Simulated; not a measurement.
The numbers below are computed, except where a source is named.
Dispersion coefficients C6 (hartree bohr^6) between ground-configuration atoms and ions, from the Casimir-Polder integral (3/pi) of alpha_A(iw) alpha_B(iw). Code: a radial shooting solver on a logarithmic mesh with Libxc functionals. Model: scalar-relativistic Kohn-Sham, exchange-only LDA, spin-polarised, spherical densities, finite nucleus; open shells are filled with parallel spins first (spin-orbit coupling, left out, can overturn this in heavy ions); Fermi nuclear charge, rms radius of each element as measured or else 0.836 A^(1/3) + 0.57 fm. Response by self-consistent Sternheimer equations with the Hartree and adiabatic exchange-only LDA kernel, the relativistic mass of each level held fixed and spin-orbit coupling left out. For heavy and open-shell atoms this level of theory can miss by tens of per cent.

C6,Hf+,Fe,Mg+,Bk+,Tl,Pt3+,Sr,Sc+,Mo,Mn+
Hf+,507.9,,,,,,,,,
Fe,532.7,571.1,,,,,,,,
Mg+,254.1,275.0,133.1,,,,,,,
Bk+,507.9,534.2,254.9,512.1,,,,,,
Tl,727.1,784.8,377.9,736.0,1095,,,,,
Pt3+,116.0,111.3,50.59,118.6,153.9,38.98,,,,
Sr,1164,1295,631.8,1183,1821,213.2,3147,,,
Sc+,426.5,461.2,222.8,429.9,638.0,87.32,1065,374.5,,
Mo,638.1,680.9,326.9,641.2,937.9,137.7,1537,549.7,813.8,
Mn+,268.4,281.1,134.0,268.9,384.3,62.16,613.7,225.2,337.1,142.0

Static polarisabilities (bohr^3): Hf+ ([Xe] 4f14 5d1 6s2) 51.07, Fe ([Ar] 3d6 4s2) 64.00, Mg+ ([Ne] 3s1) 31.66, Bk+ ([Rn] 5f9 7s1) 55.50, Tl ([Hg] 6p1) 106.0, Pt3+ ([Xe] 4f14 5d7) 6.689, Sr ([Kr] 5s2) 196.7, Sc+ ([Ar] 3d1 4s1) 55.76, Mo ([Kr] 4d5 5s1) 76.18, Mn+ ([Ar] 3d5 4s1) 27.05. The combination rule 2 Ca Cb / ((alpha_b/alpha_a) Ca + (alpha_a/alpha_b) Cb) gives 550.4 for Sc+-Mo, against 549.7 from the integral.

Run times: 10 timed runs behind this took 0.36 to 2.5 s of wall time each (median 1.1 s), on one thread (processor not recorded).
